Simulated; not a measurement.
Reactions of `[NH2][In]([NH2])[Br]`.

Program: an electronic-structure code. Geometries: PBE0-D4/def2-TZVP. ΔE: electronic, gas phase. CBS: MP2 limit from def2 TZ/QZ plus the TZ coupled-cluster correction, frozen cores. This one scheme is used for every species. Double bonds are as drawn, so ΔE can hold a change between cis and trans. DFT in def2-TZVPP. B3LYP here is the variant with VWN-RPA as its local correlation; programs differ in this. def2 core potentials past Kr. For Br, Ge, Hf, In outer-core shells are correlated without core-valence functions, which leaves a few kJ/mol of doubt a bond. Scalar relativity is left out up to krypton. Each species was taken in one conformer, which may not be the lowest.

```json
{"reaction": "`[NH2][In]([NH2])[Br]` + `[SH][In]([Br])[Br]` → `[NH2][In]([Br])[Br]` + `[NH2][In]([SH])[Br]`", "CCSD(T)/CBS(def2) (kJ/mol)": "-4"}
{"reaction": "`[NH2][In]([NH2])[Br]` + `OC[SiH](O)F` → `[NH2][In]([OH])[Br]` + `N[SiH](F)CO`", "CCSD(T)/CBS(def2) (kJ/mol)": "24"}
{"reaction": "`[NH2][In]([NH2])[Br]` + `O[SiH2]CS` → `[NH2][In]([SH])[Br]` + `NC[SiH2]O`", "CCSD(T)/CBS(def2) (kJ/mol)": "-41"}
{"reaction": "`[NH2][In]([NH2])[Br]` + `O[SiH]([SiH3])S` → `[NH2][In]([OH])[Br]` + `N[SiH]([SiH3])S`", "CCSD(T)/CBS(def2) (kJ/mol)": "23"}
{"reaction": "`[NH2][In]([NH2])[Br]` + `[CH3][Ge]([NH2])([OH])[F]` → `[CH3][In]([NH2])[Br]` + `[NH2][Ge]([NH2])([OH])[F]`", "CCSD(T)/CBS(def2) (kJ/mol)": "?"}
{"reaction": "`[NH2][In]([NH2])[Br]` + `[CH3][ZnH]` → `[NH2][InH][Br]` + `N[CH2][ZnH]`", "CCSD(T)/CBS(def2) (kJ/mol)": "?"}
{"reaction": "`[NH2][In]([NH2])[Br]` + `C/C=C(\\N)O` → `[NH2][In]([NH2])[NH2]` + `C/C=C(\\O)Br`", "CCSD(T)/CBS(def2) (kJ/mol)": "148"}
{"reaction": "`[NH2][In]([NH2])[Br]` + `F[SiH2]N[SiH3]` → `[NH2][InH][NH2]` + `F[SiH](Br)N[SiH3]`", "CCSD(T)/CBS(def2) (kJ/mol)": "38"}
{"reaction": "`[NH2][In]([NH2])[Br]` + `C/C([SiH3])=C\\F` → `[NH2][In]([F])[Br]` + `C/C([SiH3])=C\\N`", "CCSD(T)/CBS(def2) (kJ/mol)": "?"}
{"reaction": "`[NH2][In]([NH2])[Br]` + `[OH][Hf]([F])([F])[Br]` → `[NH2][In]([NH2])[OH]` + `[F][Hf]([F])([Br])[Br]`", "CCSD(T)/CBS(def2) (kJ/mol)": "93"}
```

(1) Fill in the missing values. (Estimate.)

Largest T1 diagnostic: 0.015, for `[NH2][In]([NH2])[OH]`.

Answers

(1) The program gave: `[NH2][In]([NH2])[Br]` + `[CH3][Ge]([NH2])([OH])[F]` → `[CH3][In]([NH2])[Br]` + `[NH2][Ge]([NH2])([OH])[F]`: -9.3 kJ/mol; `[NH2][In]([NH2])[Br]` + `[CH3][ZnH]` → `[NH2][InH][Br]` + `N[CH2][ZnH]`: +113.5 kJ/mol; `[NH2][In]([NH2])[Br]` + `C/C([SiH3])=C\F` → `[NH2][In]([F])[Br]` + `C/C([SiH3])=C\N`: -74.3 kJ/mol.

Wall times of runs on species here (5 to 14 atoms): PBE0-D4/def2-TZVPP single point (29 runs), 1 to 11 s each on 2 to 4 threads; PBE0-D4/def2-TZVP relaxation (29 runs), 3.7 s to 1.9 min each on 2 to 4 threads, plus one NVIDIA H100 GPU for 2 of the runs; PBE0-D4/def2-TZVP vibrational analysis (23 runs), 20 s to 7.3 min each on 2 to 4 threads, plus one NVIDIA H100 GPU for 2 of the runs; CCSD(T)/def2-TZVPP single point (27 runs), 2 s to 6.1 min each on 2 to 4 threads, plus one NVIDIA H100 GPU for 3 of the runs. They ran on various AMD EPYC, Arm Neoverse and Intel Xeon processors (where recorded). Some hosts and some GPUs were shared, and the program was a development build.
